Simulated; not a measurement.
A nudged elastic band was laid between two geometries of BClFH$_{6}$NSi (11 atoms, charge 0, multiplicity 1).

Method: RKS PBE0-D4/def2-SVP.

```
movable images  : 9
climbing image  : yes
spring          : 5.0 eV/Å²
optimiser       : quadratic models (default)
start path      : through a guess of the saddle point
force threshold : 0.05 eV/Å
iteration limit : 60
end points      : relaxed
```

First end point:

```xyz
11
Properties=species:S:1:pos:R:3
B -0.001 -0.124 0.375
H -0.339 0.417 1.414
Cl 1.656 0.498 -0.235
F -0.945 -0.154 -0.616
N 0.312 -1.690 0.732
H 0.381 -2.177 -0.168
Si 1.844 -1.915 1.718
H 1.595 -3.170 2.490
H 2.977 -2.120 0.787
H 1.979 -0.765 2.638
H -0.510 -2.077 1.204
```

Last end point:

```xyz
11
Properties=species:S:1:pos:R:3
B 0.413 -0.704 -0.396
H -0.791 0.479 2.226
Cl 1.257 0.802 0.014
F -0.535 -0.654 -1.322
N 0.757 -1.895 0.251
H 0.231 -2.718 -0.030
Si 1.986 -2.095 1.500
H 1.962 -3.543 1.858
H 3.336 -1.727 0.987
H 1.671 -1.275 2.704
H -1.336 0.054 2.546
```

(1) Which bonds break or form, and what moves?

(2) What energy profile does the band end with?

(3) What is the geometry of the highest image?

Results:

(1) Bonds broken: B1–H2, N5–H11. Bonds formed: H2–H11. BClFH6NSi becomes BClFH4NSi + H2.

(2) The forces met the threshold. The highest image is number 6 of 0 to 10, 1.56 eV above the first end and 1.64 eV above the last; the last end lies 0.09 eV below the first. Neighbouring images differ by up to 1.3 eV, so the band resolves the path poorly. A vibrational analysis at the climbing image gives one clearly imaginary mode, 1380i cm⁻¹: a first-order saddle point. The orbitals stay closed-shell, which can raise the energy where a bond breaks towards radicals; this wasn't checked here.

| image | path coordinate (Å) | energy (eV) | B1–H2 (Å) | N5–H11 (Å) | H2–H11 (Å) |
| --- | --- | --- | --- | --- | --- |
| 0 | 0.00 | 0.00 | 1.22 | 1.02 | 2.51 |
| 1 | 0.48 | 0.01 | 1.22 | 1.02 | 2.43 |
| 2 | 0.96 | 0.03 | 1.22 | 1.02 | 2.38 |
| 3 | 1.44 | 0.05 | 1.22 | 1.02 | 2.34 |
| 4 | 1.92 | 0.13 | 1.22 | 1.02 | 2.07 |
| 5 | 2.40 | 0.66 | 1.25 | 1.05 | 1.54 |
| 6 | 2.88 | 1.56 | 1.41 | 1.37 | 1.03 |
| 7 | 3.67 | 0.28 | 2.14 | 2.11 | 0.77 |
| 8 | 4.47 | -0.05 | 2.81 | 2.71 | 0.76 |
| 9 | 5.26 | -0.08 | 3.04 | 3.24 | 0.76 |
| 10 | 6.06 | -0.09 | 3.12 | 3.67 | 0.76 |

(3) 
```xyz
11
Properties=species:S:1:pos:R:3:forces:R:3
B 0.147 -0.271 0.161 0.00 0.00 0.00
H -0.836 0.179 1.063 0.00 0.00 0.00
Cl 1.519 0.891 0.344 0.00 0.00 0.00
F -0.455 -0.344 -1.042 0.00 0.00 0.00
N 0.399 -1.649 0.831 0.00 0.00 0.00
H -0.110 -2.390 0.350 0.00 0.00 0.00
Si 1.905 -2.118 1.644 0.00 0.00 0.00
H 1.681 -3.509 2.135 0.00 0.00 0.00
H 3.077 -2.106 0.725 0.00 0.00 0.00
H 2.133 -1.203 2.794 0.00 0.00 0.00
H -0.509 -0.756 1.332 0.00 0.00 0.00
```

The run took 12 min on 2 threads of Intel(R) Xeon(R) 6975P-C (Granite Rapids), with other jobs on the host, peak memory 0.27 GiB.
